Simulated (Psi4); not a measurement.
The aim was a calculation of CH₂NO (SMILES N[C]=O), doublet, geometry from GFN2-xTB with Psi4 with MP2/3-21G.

Psi4 was given this input:
```
memory 2 GB

molecule {
0 2
  O    -0.26239492    1.20792016   -0.01400583
  C    -0.41467571    0.01679901    0.00061495
  N     0.43485650   -0.99377497    0.01109142
  H     0.09501155   -1.93993374    0.02313653
  H     1.44820656   -0.86779678    0.00758046

set basis 3-21g
set reference uhf

energy('mp2')
print_variables()
```

Output, abridged:

```
Traceback (most recent call last):
  File "psi4", line 375, in <module>

  File "<string>", line 15
SyntaxError: '{' was never closed

!--------------------------------!
!                                !
!  '{' was never closed          !
!                                !
!--------------------------------!
```

**Question.** What went wrong, and how is it mended?

**Answer.** The molecule block isn't closed. The program stops before any SCF cycle: `SyntaxError: '{' was never closed`. Mend: close it with }.
```diff
+}
```
The mended run converges to -167.67157 Eh.
